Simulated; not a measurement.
Task: The mean radii <r> (bohr) of the occupied orbitals of an atom or ion are listed with their occupations. Method: Dirac Kohn-Sham, PBE, spin-unpolarised, spherical densities, point nucleus; computed with a radial shooting solver on a logarithmic mesh with Libxc functionals.

orbital  occ.      <r>
1s1/2       2  0.01503
2s1/2       2  0.06246
2p1/2       2  0.05100
2p3/2       4  0.06042
3s1/2       2   0.1623
3p1/2       2   0.1530
3p3/2       4   0.1700
3d3/2       4   0.1471
3d5/2       6   0.1523
4s1/2       2   0.3536
4p1/2       2   0.3529
4p3/2       4   0.3863
4d3/2       4   0.3844
4d5/2       6   0.3944
4f5/2       6   0.3845
4f7/2       8   0.3892

Name the element and its charge. Open shells, if any, are shared by 2j + 1.

Result: Z = 86, radon, charge +26: Rn26+ in [Kr] 4d10 4f14. The 1s radius gives Z: for a bare nucleus <r> = (2 gamma + 1)/(2Z) with gamma = sqrt(1 - (Z/c)^2), 0.01487 bohr for Z = 86, and screening makes it slightly larger (0.01503 here). The occupations add up to 60, and the charge is Z minus that.

Cost: the calculation behind this took 0.19 s of wall time on one thread (processor not recorded).
